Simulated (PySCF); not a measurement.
Si(H)(I)(Me)2 (C₂H₇ISi), SMILES C[SiH](C)I.

Geometry: B3LYP-D3(BJ)/def2-SVP. The def2 effective core potentials stand for the cores of I; spin–orbit coupling is left out.

Two levels are set side by side: TDA-PBE/def2-SVPD (PySCF) and TDA-PBE0/def2-SVPD (PySCF). Vertical, same geometry. The lowest singlet is HOMO→LUMO 99 % with PBE and HOMO→LUMO 98 % with the other functional; states are paired by order. Differences are taken from unrounded values.

```json
[
 {"quantity": "lowest singlet excitation (eV)", "TDA-PBE0": "5.66", "TDA-PBE": "5.26", "TDA-PBE minus TDA-PBE0": "-0.40"},
 {"quantity": "lowest triplet excitation (TDA) (eV)", "TDA-PBE0": "5.19", "TDA-PBE": "4.85", "TDA-PBE minus TDA-PBE0": "-0.34"},
 {"quantity": "first bright state (f over 0.05) (eV)", "TDA-PBE0": "6.80", "TDA-PBE": "6.05", "TDA-PBE minus TDA-PBE0": "-0.75"},
 {"quantity": "its oscillator strength", "TDA-PBE0": "0.09", "TDA-PBE": "0.06", "TDA-PBE minus TDA-PBE0": "-0.03"}
]
```

A lower first singlet is the usual sign of a functional without exact exchange. Differences between two approximate levels are no errors against the true value.

Rough cost on one machine, each run with all the roots and properties that it gave: TDA-PBE0 against TDA-PBE within a factor of 2.
